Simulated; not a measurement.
Results of a calculation; reference values are marked as such.
Species: the nickel ion Ni2+. Configuration: [Ar] 3d8.

Level of theory: scalar-relativistic Kohn-Sham, PBEsol, spin-polarised, spherical densities, point nucleus; open shells are filled with parallel spins first (a radial shooting solver on a logarithmic mesh with Libxc functionals).

Energy parts (eV):
total: -41314.940
kinetic: 41885.211
electron-nucleus: -98698.594
Hartree: 17173.109
exchange-correlation: -1674.667

Orbitals (lengths in bohr, moments of r in powers of bohr; r(max) is where P^2 peaks):
[
 {"orbital": "1s up", "occ.": "1", "eigenvalue (eV)": "-8224.013", "r(max)": "0.03542"},
 {"orbital": "1s down", "occ.": "1", "eigenvalue (eV)": "-8224.012", "r(max)": "0.03542"},
 {"orbital": "2s up", "occ.": "1", "eigenvalue (eV)": "-1000.573", "r(max)": "0.2047"},
 {"orbital": "2s down", "occ.": "1", "eigenvalue (eV)": "-999.4315", "r(max)": "0.2046"},
 {"orbital": "2p up", "occ.": "3", "eigenvalue (eV)": "-863.7872", "r(max)": "0.1649"},
 {"orbital": "2p down", "occ.": "3", "eigenvalue (eV)": "-862.9241", "r(max)": "0.1648"},
 {"orbital": "3s up", "occ.": "1", "eigenvalue (eV)": "-131.4117", "r(max)": "0.6399"},
 {"orbital": "3s down", "occ.": "1", "eigenvalue (eV)": "-129.1619", "r(max)": "0.6404"},
 {"orbital": "3p up", "occ.": "3", "eigenvalue (eV)": "-91.8962", "r(max)": "0.6473"},
 {"orbital": "3p down", "occ.": "3", "eigenvalue (eV)": "-89.6881", "r(max)": "0.6480"},
 {"orbital": "3d up", "occ.": "5", "eigenvalue (eV)": "-29.2538", "r(max)": "0.6282"},
 {"orbital": "3d down", "occ.": "3", "eigenvalue (eV)": "-27.2037", "r(max)": "0.6322"},
 {"orbital": "4s up", "occ.": "0", "eigenvalue (eV)": "-21.7495", "r(max)": "2.001"},
 {"orbital": "4s down", "occ.": "0", "eigenvalue (eV)": "-21.0751", "r(max)": "2.031"},
 {"orbital": "4p up", "occ.": "0", "eigenvalue (eV)": "-15.0059", "r(max)": "2.397"},
 {"orbital": "4p down", "occ.": "0", "eigenvalue (eV)": "-14.5413", "r(max)": "2.446"}
]

The highest occupied level is 3d down at -27.204 eV. Summed over all electrons, <r^2> = 15.84 bohr^2, which gives a Langevin (diamagnetic) susceptibility term of -12.5 x 10^-6 cm^3/mol. Spin moment in Bohr magnetons: 2. The density falls to 0.001 e/bohr^3 at r = 2.96 bohr. For comparison, the ionisation energy in NIST's Atomic Spectra Database is 35.19 eV (measured). In exact Kohn-Sham theory the highest level is minus the ionisation energy, but local and semilocal functionals leave it too shallow, through self-interaction and a potential that decays too fast; potentials with the right tail come closer.

The calculation behind this needed 0.23 s on one thread (processor not recorded).
